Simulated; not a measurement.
Values are calculated unless marked as measured or tabulated.
Xe, configuration [Xe].

Code: a radial shooting solver on a logarithmic mesh with Libxc functionals. Model: scalar-relativistic Kohn-Sham, r2SCAN, spin-unpolarised, spherical densities, finite nucleus; meta-GGA in the generalised Kohn-Sham scheme; Fermi nuclear charge, rms radius 4.7859 fm.

Energy parts (hartree):
total: -7448.02891
kinetic: 7832.27991
electron-nucleus: -18025.80064
Hartree: 2932.68537
exchange-correlation: -187.19355

Orbitals (lengths in bohr, moments of r in powers of bohr):
\begin{tabular}{lrrr}
orbital & occ. & eigenvalue (hartree) & <r^2> \\ \hline
1s & 2 & -1265.317 & 0.0009642 \\
2s & 2 & -197.5625 & 0.01549 \\
2p & 6 & -177.1551 & 0.01229 \\
3s & 2 & -40.66016 & 0.1069 \\
3p & 6 & -34.02712 & 0.1072 \\
3d & 10 & -24.20528 & 0.09327 \\
4s & 2 & -7.42823 & 0.5810 \\
4p & 6 & -5.31681 & 0.6665 \\
4d & 10 & -2.22832 & 0.8986 \\
5s & 2 & -0.75049 & 3.996 \\
5p & 6 & -0.31549 & 6.106 \\
\end{tabular}

The highest occupied level is 5p at -8.585 eV. Summed over all electrons, <r^2> = 60.67 bohr^2, which gives a Langevin (diamagnetic) susceptibility term of -48.1 x 10^-6 cm^3/mol. For comparison, the ionisation energy in NIST's Atomic Spectra Database is 12.130 eV (measured). In exact Kohn-Sham theory the highest level is minus the ionisation energy, but local and semilocal functionals leave it too shallow, through self-interaction and a potential that decays too fast; potentials with the right tail come closer. The electron density at the nucleus is 2.805e+05 e/bohr^3 (large components only). The density falls to 0.001 e/bohr^3 at r = 4.39 bohr.

The calculation behind this took 0.12 s of wall time on one thread (processor not recorded).
